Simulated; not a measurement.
Reactions of CH₆OS₂Si, SMILES `SCO[SiH2]S`.

Program: an electronic-structure code. Geometries: PBE0-D4/def2-TZVP. ΔE: electronic, gas phase. CBS: MP2 limit from def2 TZ/QZ plus the TZ coupled-cluster correction, frozen cores. This one scheme is used for every species. Functionals use def2-TZVPP. Each species was taken in one conformer, which may not be the lowest.

| reaction | B2PLYP (kcal/mol) | PBE0-D4 (kcal/mol) | CCSD(T)/CBS(def2) (kcal/mol) |
| --- | --- | --- | --- |
| `SCO[SiH2]S` + `C=NC` → `C/N=C\[SiH2]S` + `OCS` | 30.7 | 28.0 | 29.9 |
| `SCO[SiH2]S` + CH₃SH → `CS[SiH2]S` + `OCS` | 10.8 | 7.8 | 9.9 |
| `SCO[SiH2]S` + `[SiH3]S` → `[SiH3]S[SiH2]S` + `OCS` | 11.1 | 7.5 | 9.5 |
| `SCO[SiH2]S` + `CCN` → `CCNCS` + `O[SiH2]S` | -5.2 | -5.1 | -5.7 |
| `SCO[SiH2]S` + `BS` → `BSCS` + `O[SiH2]S` | -8.2 | -8.2 | -8.9 |
| `SCO[SiH2]S` + `O[SiH2]O` → `O[SiH2]O[SiH2]S` + `OCS` | -2.3 | -2.3 | -2.5 |

Largest T1 diagnostic: 0.015, for `BS`.

Wall times of runs on species here: CCSD(T)/def2-TZVPP single point (15 runs), 1.4 s to 5.8 min each. They ran on 2 to 4 threads of various AMD EPYC, Arm Neoverse and Intel Xeon processors (where recorded). Some shared hosts; development build.
